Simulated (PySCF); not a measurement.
Computed with B3LYP-D3(BJ)/def2-TZVP in PySCF 2.14.0. Gas-phase values, no solvent. B3LYP has the VWN-RPA correlation part, as in Gaussian. 

Reference species (SMILES): `C=C=C=CC` (neutral, multiplicity 1).

| Quantity | Result |
|---|---|
| HOMO | -6.50 eV |
| dipole moment | 0.78 D |

Changed species: `C=C1[C@H]2C[C@@H]12`.

What does the change do to the HOMO and dipole moment?

the HOMO increases by 0.38 eV, to -6.12 eV; the dipole moment increases by 0.72 D, to 1.50 D.
